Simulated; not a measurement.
Reactions of C₂H₄SeSi, SMILES `C#C[Se][SiH3]`.

Gas-phase electronic energies from the program, PBE0-D4/def2-TZVP geometries. CCSD(T)/CBS is the MP2 limit (def2-TZVPP, def2-QZVPP) plus CCSD(T) − MP2 in def2-TZVPP, frozen cores. This one scheme is used for every species. For Se outer-core shells are correlated without core-valence functions, which leaves a few kJ/mol of doubt a bond. Scalar relativity is left out up to krypton. Each species was taken in one conformer, which may not be the lowest.

Q: Order these by ΔE at CCSD(T)/CBS, lowest first. (Best estimate.)
A. `C#C[Se][SiH3]` + `C=C[SiH2]N` → `N[SiH2][Se][SiH3]` + `C#CC=C`
B. `C#C[Se][SiH3]` + `[CH3][AlH][OH]` → `[SiH3][SeH]` + `C#C[O][AlH][CH3]`
C. `C#C[Se][SiH3]` + `[CH3][Al]([OH])[SiH3]` → `[CH3][Al]([SiH3])[O][SiH3]` + `C#C[SeH]`
D. `C#C[Se][SiH3]` + ethylene → `C#CC=C` + `[SiH3][SeH]`
E. `C#C[Se][SiH3]` + `CC=N` → `C#C[Se]C` + `N=C[SiH3]`
F. `C#C[Se][SiH3]` + `BS` → `BS[SiH3]` + `C#C[SeH]`

A: A (-108.9 kJ/mol), C (-42.9 kJ/mol), D (-32.5 kJ/mol), F (+16.4 kJ/mol), B (+44.7 kJ/mol), E (+94.6 kJ/mol).

Largest T1 diagnostic: 0.015, for `BS`.

Wall times of runs on species here (5 to 14 atoms): PBE0-D4/def2-TZVPP single point (16 runs), 0.5 to 6.5 s each; PBE0-D4/def2-TZVP vibrational analysis (15 runs), 8 s to 5.3 min each. They ran on 2 to 4 threads of various AMD EPYC, Arm Neoverse and Intel Xeon processors (where recorded). Some hosts were shared with other jobs. The program was a development build.
